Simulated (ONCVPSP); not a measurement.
Plane-wave convergence, ONCV potential for At

ONCVPSP 4.0.1 input, shortened (lines: element, Z, core and valence counts, functional; n l f; lmax; l rc ep ncon nbas qcut; lloc lpopt rc5 dvloc0; l nproj debl; icmod fcfact rcfact), PBEsol, scalar-relativistic:

```
  At 85.00   13    2  -116133      upf
    1    0    2.00
    2    0    2.00
    2    1    6.00
    3    0    2.00
    3    1    6.00
    3    2   10.00
    4    0    2.00
    4    1    6.00
    4    2   10.00
    4    3   14.00
    5    0    2.00
    5    1    6.00
    5    2   10.00
    6    0    2.00
    6    1    4.00
    1
    0    1.85    0.00    4    6    2.90
    1    2.05    0.00    4    7    3.20
    0    5    1.85    0.00
    0    0    1.40
    1    2    0.90
    1    0.55    0.00
```

Problem. For each optimised wave give the share of its norm inside rc, the residual kinetic energy above qcut (Ha) and the cutoffs (Ha) for errors of 10, 1, 0.1 and 0.01 mHa per electron.

Solution.

| wave | norm inside rc | residual KE | 10 mHa | 1 mHa | 0.1 mHa | 0.01 mHa |
| --- | --- | --- | --- | --- | --- | --- |
| 6s | 0.498 | 5.8e-02 | 12.7 | 18.9 | 22.7 | 26.8 |
| 6p | 0.336 | 7.0e-03 | 4.5 | 14.1 | 29.9 | 35.0 |
| p projector 2 | 0.163 | 9.6e-03 | 5.0 | 25.4 | 46.2 | 53.9 |

The occupied waves need 19 Ha and 30 Ha for 1 and 0.1 mHa.

The ONCVPSP run behind this took 4 s (wall time) on one thread (processor not recorded).
